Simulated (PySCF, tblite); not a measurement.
C5H9NO2.
Structure used (GFN2-xTB), in Å, numbered top down from 1:
```xyz
17
C5H9NO2 angstrom
C     -1.3233    0.8104   -1.1320
C      0.0659    0.9556   -0.5141
N      0.2911    0.0006    0.5513
C     -0.1576    0.4032    1.8662
C      0.8191   -1.2292    0.4049
O      0.9647   -2.0128    1.3324
C      1.2675   -1.6920   -0.9687
O      0.8659   -1.3190   -2.0362
H     -1.4218   -0.1641   -1.6020
H     -2.0983    0.9184   -0.3769
H     -1.4671    1.5758   -1.8893
H      0.1796    1.9558   -0.0854
H      0.8194    0.8280   -1.2918
H      0.3854    1.2923    2.1924
H     -1.2259    0.6226    1.8531
H      0.0339   -0.4148    2.5575
H      1.9944   -2.5189   -0.8713
```

Level of theory: B3LYP/def2-SVPD in PySCF (dipole) on a GFN2-xTB geometry, gas phase.

Masses are those of the commonest isotopes; rigid-rotor values at the optimised geometry. The values belong to one conformer with, in the numbering `[CH3:1][CH2:2][N:3]([CH3:4])[C:5](=[O:6])[CH:7]=[O:8]`, C1–C2–N3–C4 -86°, C2–N3–C5–O6 -178°, N3–C5–C7–O8 -26°.

(1) What are A, B and C (cm⁻¹)?

(2) Classify the top.

(3) What does the inertial defect say?

(4) Give the other two planar moments, Paa and Pbb, and the rms extents of the mass along the axes.

(5) List the rotational levels J(Ka,Kc) to J = 4 (MHz).

(6) Which lines would a microwave search look for?

(7) Estimate the classical rotational partition function at 25 K, 200 K and 500 K.

Results:

(1) Ia = 215.31, Ib = 231.96, Ic = 408.07 u·Å²; 505379 MHz·u·Å²/I gives 2347, 2179 and 1238 MHz, that is A = 0.07830, B = 0.07267, C = 0.04131 cm⁻¹.

(2) An asymmetric top; Ray's κ = 0.696.

(3) Not planar: Δ = Ic − Ia − Ib = -39.20 u·Å². For a rigid frame Δ = −2 Σ m c², so Σ m c² = 19.60 u·Å² lies off the ab plane: 7.73 from hydrogen and 11.86 from heavier atoms. The atom farthest from that plane is 1.24 Å away.

(4) Paa = Σ m a² = (Ib + Ic − Ia)/2 = 212.36 and Pbb = Σ m b² = (Ia + Ic − Ib)/2 = 195.71 u·Å². With the mass M = 115.06 u, the rms extents √(P/M) along a, b and c are 1.36, 1.30, 0.41 Å.

(5) Above 0(0,0):
J = 1: 1(0,1) 3417, 1(1,1) 3586, 1(1,0) 4526
J = 2: 2(0,2) 9459, 2(1,2) 9480, 2(1,1) 12301, 2(2,1) 12806, 2(2,0) 13599
J = 3: 3(0,3) 17921, 3(1,3) 17923, 3(1,2) 22956, 3(2,2) 23058, 3(2,1) 25639, 3(3,1) 26649, 3(3,0) 27257
J = 4: 4(0,4) 28851, 4(1,4) 28851, 4(1,3) 35978, 4(2,3) 35990, 4(2,2) 40886, 4(3,2) 41178, 4(3,1) 43453, 4(4,1) 45127, 4(4,0) 45551
Those of J = 1 are B + C, A + C and A + B.

(6) The dipole components are |μa| = 2.89 D, |μb| = 0.10 D, |μc| = 1.14 D. The squared components, which scale the intensities, stand as 1.00 : 0.00 : 0.16 (a : b : c). Some lines, for components of 0.1 D or more:

```tsv
type	branch	J(Ka,Kc)	MHz	lower level (cm⁻¹)
c	Q	2(2,1) ← 2(1,1)	506	0.410
a	Q	2(2,0) ← 2(2,1)	792	0.427
a	Q	1(1,0) ← 1(1,1)	940	0.120
b	Q	1(1,0) ← 1(0,1)	1109	0.114
b	Q	2(2,0) ← 2(1,1)	1298	0.410
a	Q	2(1,1) ← 2(1,2)	2821	0.316
b	Q	2(1,1) ← 2(0,2)	2841	0.316
b	Q	2(2,1) ← 2(1,2)	3326	0.316
a	R	1(0,1) ← 0(0,0)	3417	0.000
b	R	1(1,1) ← 0(0,0)	3586	0.000
c	R	1(1,0) ← 0(0,0)	4526	0.000
b	R	2(0,2) ← 1(1,1)	5873	0.120
a	R	2(1,2) ← 1(1,1)	5894	0.120
a	R	2(0,2) ← 1(0,1)	6042	0.114
b	R	2(1,2) ← 1(0,1)	6063	0.114
a	R	2(1,1) ← 1(1,0)	7775	0.151
b	R	2(2,1) ← 1(1,0)	8280	0.151
c	R	2(1,1) ← 1(0,1)	8883	0.114
c	R	2(2,0) ← 1(1,0)	9073	0.151
c	R	2(2,1) ← 1(1,1)	9220	0.120
b	R	2(2,0) ← 1(1,1)	10013	0.120
```

(7) Point group C1, symmetry number σ = 1; q = (√π/σ)·√((kT/h)³/(ABC)), k/h = 20836.6 MHz/K: 8370 at 25 K, 189000 at 200 K, 749000 at 500 K.

Its GFN2-xTB frequencies are all real (lowest 50 cm⁻¹). No vibrational averaging or centrifugal distortion is included, and the geometry carries the error of its method. A rigid rotor knows nothing of internal rotation, which can split or shift real lines. Quadrupole hyperfine structure (14N) is left out.

Hardware: one thread, Arm Neoverse V1 (aarch64), shared host with 32 logical CPUs at a one-minute load of 25. Cost: 65 s wall (with the writing of density and orbital grids), 0.96 GiB resident at most. This is the B3LYP/def2-SVPD job that gave the dipole, with the excitations it also computed.
